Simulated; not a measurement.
The numbers below are computed, except where a source is named.
Species: No3+. Configuration: [Rn] 5f13 (the NIST ground configuration).

Code: a radial shooting solver on a logarithmic mesh with Libxc functionals. Model: scalar-relativistic Kohn-Sham, PBEsol, spin-polarised, spherical densities, finite nucleus; open shells are filled with parallel spins first (spin-orbit coupling, left out, can overturn this in heavy ions); Fermi nuclear charge, rms radius 5.9 fm (estimated from 0.836 A^(1/3) + 0.57 fm).

Energy parts (Ry):
total: -73063.0416
kinetic: 90276.3578
electron-nucleus: -188799.6251
Hartree: 26584.8213
exchange-correlation: -1124.5957

Orbitals (lengths in bohr, moments of r in powers of bohr; r(max) is where P^2 peaks):
| orbital | occ. | eigenvalue (Ry) | <r^2> | <r> | r(max) |
|---|---|---|---|---|---|
| 1s up | 1 | -11019.16 | 0.0001928 | 0.01162 | 0.006636 |
| 1s down | 1 | -11019.16 | 0.0001928 | 0.01162 | 0.006636 |
| 2s up | 1 | -2148.794 | 0.002839 | 0.04871 | 0.04085 |
| 2s down | 1 | -2148.794 | 0.002839 | 0.04871 | 0.04085 |
| 2p up | 3 | -1711.422 | 0.002707 | 0.04692 | 0.03613 |
| 2p down | 3 | -1711.421 | 0.002707 | 0.04692 | 0.03613 |
| 3s up | 1 | -561.3069 | 0.01825 | 0.1261 | 0.1166 |
| 3s down | 1 | -561.2952 | 0.01825 | 0.1261 | 0.1166 |
| 3p up | 3 | -442.6577 | 0.02052 | 0.1329 | 0.1221 |
| 3p down | 3 | -442.6452 | 0.02052 | 0.1329 | 0.1221 |
| 3d up | 5 | -355.7052 | 0.01727 | 0.1216 | 0.1004 |
| 3d down | 5 | -355.6951 | 0.01727 | 0.1216 | 0.1004 |
| 4s up | 1 | -152.6779 | 0.08246 | 0.2703 | 0.2585 |
| 4s down | 1 | -152.6701 | 0.08247 | 0.2703 | 0.2585 |
| 4p up | 3 | -114.0931 | 0.09945 | 0.2960 | 0.2816 |
| 4p down | 3 | -114.0863 | 0.09944 | 0.2960 | 0.2816 |
| 4d up | 5 | -80.96240 | 0.1074 | 0.3057 | 0.2840 |
| 4d down | 5 | -80.95480 | 0.1074 | 0.3057 | 0.2840 |
| 4f up | 7 | -47.88344 | 0.1006 | 0.2945 | 0.2420 |
| 4f down | 7 | -47.87193 | 0.1005 | 0.2945 | 0.2420 |
| 5s up | 1 | -37.06526 | 0.3326 | 0.5454 | 0.5235 |
| 5s down | 1 | -37.03137 | 0.3324 | 0.5453 | 0.5234 |
| 5p up | 3 | -24.59665 | 0.4327 | 0.6209 | 0.5883 |
| 5p down | 3 | -24.55465 | 0.4324 | 0.6207 | 0.5882 |
| 5d up | 5 | -13.13279 | 0.5802 | 0.7148 | 0.6542 |
| 5d down | 5 | -13.08580 | 0.5800 | 0.7147 | 0.6540 |
| 5f up | 7 | -2.72143 | 1.220 | 1.005 | 0.7806 |
| 5f down | 6 | -2.67729 | 1.229 | 1.008 | 0.7806 |
| 6s up | 1 | -6.93970 | 1.586 | 1.192 | 1.091 |
| 6s down | 1 | -6.90164 | 1.591 | 1.193 | 1.092 |
| 6p up | 3 | -4.03490 | 2.534 | 1.502 | 1.332 |
| 6p down | 3 | -4.00889 | 2.547 | 1.506 | 1.334 |

The highest occupied level is 5f down at -36.426 eV. Spin moment in Bohr magnetons: 1. The density falls to 0.001 e/bohr^3 at r = 3.24 bohr. The electron density at the nucleus is 1.634e+07 e/bohr^3 (large components only).

Run time: the calculation behind this needed 0.29 s of wall time on one thread (processor not recorded).
